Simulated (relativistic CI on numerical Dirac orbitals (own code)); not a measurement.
**Electric-dipole lines of Es XLIX**

Computed by Dirac-Coulomb-Breit CI, orbitals from a KLI potential per configuration, model QED (radiative potential, 1s self-energy scaled to tabulated hydrogen-like ionisation energies), unscaled Slater integrals (own radial code, finite nucleus).

Configuration list (outside the closed core [Ar] 3d10 4p6 4d10): 4s2 4f5, 4s2 4f4 5s, 4s2 4f4 5p, 4s2 4f3 5s2, 4s 4f6, 4s2 4f3 5s 5p, 4s2 4f3 5p2, 4s2 4f4 6s. Levels of other configurations are missing.

```csv
λ vac (nm),Lower,Upper,A (s⁻¹),gf,Branching (%)
2.8471,4s2 4f5 6H°_9/2 [15],4s2 4f4 5s 6I_7/2 [199],3.24e+05,3.15e-07,0.7
2.8678,4s2 4f5 2G°_7/2 [22],4s2 4f4 5s 6I_7/2 [199],6.03e+04,5.95e-08,0.1
2.8809,4s2 4f5 6F°_9/2 [26],4s2 4f4 5s 4I_9/2 [200],1.40e+05,1.74e-07,0.1
2.8869,4s2 4f5 4D°_7/2 [31],4s2 4f4 5s 4I_9/2 [200],3.26e+04,4.07e-08,0.0
2.8978,4s2 4f5 4H°_9/2 [30],4s2 4f4 5s 6I_7/2 [199],2.59e+06,2.61e-06,5.4
2.9581,4s2 4f5 4G°_7/2 [49],4s2 4f4 5s 6I_7/2 [199],3.75e+05,3.93e-07,0.8
2.9882,4s2 4f5 4G°_9/2 [54],4s2 4f4 5s 6I_7/2 [199],5.39e+05,5.78e-07,1.1
3.0071,4s2 4f5 2G°_9/2 [63],4s2 4f4 5s 4I_9/2 [200],3.10e+04,4.20e-08,0.0
3.0272,4s2 4f5 4I°_9/2 [70],4s2 4f4 5s 4I_9/2 [200],2.78e+05,3.81e-07,0.3
3.0345,4s2 4f5 4H°_11/2 [75],4s2 4f4 5s 4I_9/2 [200],1.75e+05,2.41e-07,0.2
3.0815,4s2 4f5 2H°_9/2 [93],4s2 4f4 5s 6I_7/2 [199],3.08e+04,3.51e-08,0.1
3.0849,4s2 4f5 2F°_7/2 [94],4s2 4f4 5s 6I_7/2 [199],2.38e+04,2.72e-08,0.0
3.0921,4s2 4f5 2F°_7/2 [97],4s2 4f4 5s 6I_7/2 [199],1.00e+05,1.15e-07,0.2
3.1233,4s2 4f5 2H°_9/2 [109],4s2 4f4 5s 6I_7/2 [199],1.91e+05,2.23e-07,0.4
3.1514,4s2 4f5 2H°_9/2 [116],4s2 4f4 5s 6I_7/2 [199],2.28e+04,2.71e-08,0.0
3.2098,4s2 4f5 4G°_11/2 [143],4s2 4f4 5s 4I_9/2 [200],1.63e+04,2.51e-08,0.0
3.2987,4s2 4f5 2F°_5/2 [161],4s2 4f4 5s 6I_7/2 [199],4.60e+04,6.01e-08,0.1
3.3118,4s2 4f5 2F°_5/2 [165],4s2 4f4 5s 6I_7/2 [199],6.51e+04,8.56e-08,0.1
3.3209,4s2 4f5 2H°_11/2 [170],4s2 4f4 5s 4I_9/2 [200],2.09e+04,3.46e-08,0.0
3.4146,4s2 4f5 2F°_5/2 [182],4s2 4f4 5s 6I_7/2 [199],2.25e+04,3.15e-08,0.0
```

Terms are leading LS components. Brackets give the number of a level in order of energy, since labels repeat. The list gives strong lines, with weight on those to low levels, without lines whose two gauges differ by over a factor of 2.5, among the lowest 200 of 2907 levels, so that lines to higher ones, which can be the strongest, are missing. Levels whose partners in the same complex of configurations lie outside the list can be far off, and so can their lines. Rates are taken at the computed energies, electric ones in the length gauge.

At this charge energies of transitions that change n are usually good to better than 1 %, and those within a shell (Δn = 0) to a few per cent.

LS names give the leading component of a level, which can be under half, so a name can repeat, a term be missing and a line seem to break the LS rules.

The calculation behind this took 0.99 s of wall time on one thread (processor not recorded).
